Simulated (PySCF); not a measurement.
Isomers of C4H9NOSi. The calculation used PBE0-D3(BJ)/def2-SVP geometry optimisation, gas phase (PySCF 2.14.0). One conformer each; no zero-point energy, no entropy. No frequencies were run at this level. Point groups hold within 0.08 Å.

Question: Order them by energy at this level, lowest first, and give relative energies in kJ/mol.
A. `[O:1]=[CH:2][N:3]1[CH2:4][CH2:5][CH2:6][SiH2:7]1` with O1–C2–N3–C4 179°, C2–N3–C4–C5 156°, N3–C4–C5–C6 42°, C4–C5–C6–Si7 -39°, C5–C6–Si7–N3 22°
B. `[O:1]=[CH:2][C@@H:3]1[CH2:4][NH:5][SiH2:6][CH2:7]1` with O1–C2–C3–C4 -1°, C2–C3–C4–N5 -166°, C3–C4–N5–Si6 26°, C4–N5–Si6–C7 -4°, N5–Si6–C7–C3 -19°
C. Si(NCO)Me3 (`C[Si](C)(C)N=C=O`)

Answer: C (0.0), A (126.6), B (204.3).

```
              SMILES      E (Eh)  E rel (kJ/mol)  dipole (D)  point group     A, B, C (MHz)
    C[Si](C)(C)N=C=O  -576.65414             0.0        3.11          C3v  3117, 1170, 1170
     O=CN1CCC[SiH2]1  -576.60591           126.6        4.17           C1  4045, 1780, 1305
O=C[C@@H]1CN[SiH2]C1  -576.57634           204.3        1.80           C1  5084, 1405, 1174
```

How do the relative energies change in single points at PBE0/pcSseg-1 (no added dispersion term) on the same geometries?

| SMILES | PBE0-D3(BJ)/def2-SVP (kJ/mol) | PBE0/pcSseg-1 (kJ/mol) | shift |
| --- | --- | --- | --- |
| C[Si](C)(C)N=C=O | 0.0 | 0.0 | 0.0 |
| O=CN1CCC[SiH2]1 | 126.6 | 142.3 | +15.7 |
| O=C[C@@H]1CN[SiH2]C1 | 204.3 | 219.0 | +14.7 |

Each column counts from its own lowest isomer. The order is unchanged; the largest shift is 15.7 kJ/mol.

Wall-clock times with 16 atoms in the input: PBE0/pcSseg-1 NMR shielding (3 runs), 18 to 72 s each; PBE0-D3(BJ)/def2-SVP geometry optimisation (3 runs), 46 s to 5.2 min each. They ran on one thread of various AMD EPYC, Arm Neoverse and Intel Xeon processors. The times give a sense of scale, and aren't a controlled comparison. The hosts were shared with other jobs.
